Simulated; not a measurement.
Species: the indium ion In20+. Configuration: [Ar] 3d10 4s1.

Calculated with a radial shooting solver on a logarithmic mesh with Libxc functionals: Dirac Kohn-Sham, BLYP, spin-unpolarised, spherical densities, finite nucleus; Fermi nuclear charge, rms radius 4.6156 fm.

Energy parts (hartree):
total: -5715.00964
kinetic: 6012.02456
electron-nucleus: -13228.02367
Hartree: 1642.62602
exchange-correlation: -141.63655

Orbitals (lengths in bohr, moments of r in powers of bohr; <r^-3> diverges for s and p1/2; r(90%) holds 90 % of the orbital's charge):
orbital  occ.  eigenvalue (hartree)  r(90%)     <r^2>  <r^-3>  small-component weight
1s1/2       2             -1040.738  0.0534  0.001194       -                3.23e-02
2s1/2       2             -173.4225   0.198   0.01935       -                6.84e-03
2p1/2       2             -163.2495   0.177   0.01440       -                6.86e-03
2p3/2       4             -155.4692   0.184   0.01570    4034                6.56e-03
3s1/2       2             -48.70312   0.505    0.1350       -                2.01e-03
3p1/2       2             -44.59957   0.501    0.1293       -                1.96e-03
3p3/2       4             -43.14716   0.516    0.1372   767.7                1.88e-03
3d3/2       4             -35.94434   0.492    0.1161   121.3                1.77e-03
3d5/2       6             -35.64052   0.496    0.1183   113.7                1.75e-03
4s1/2       1             -21.34766    1.04    0.6004       -                7.51e-04

The highest occupied level is 4s1/2 at -580.90 eV. Summed over all electrons, <r^2> = 2.985 bohr^2, which gives a Langevin (diamagnetic) susceptibility term of -2.36 x 10^-6 cm^3/mol.

Timing: the run behind this needed 0.08 s of wall time on one thread (processor not recorded).
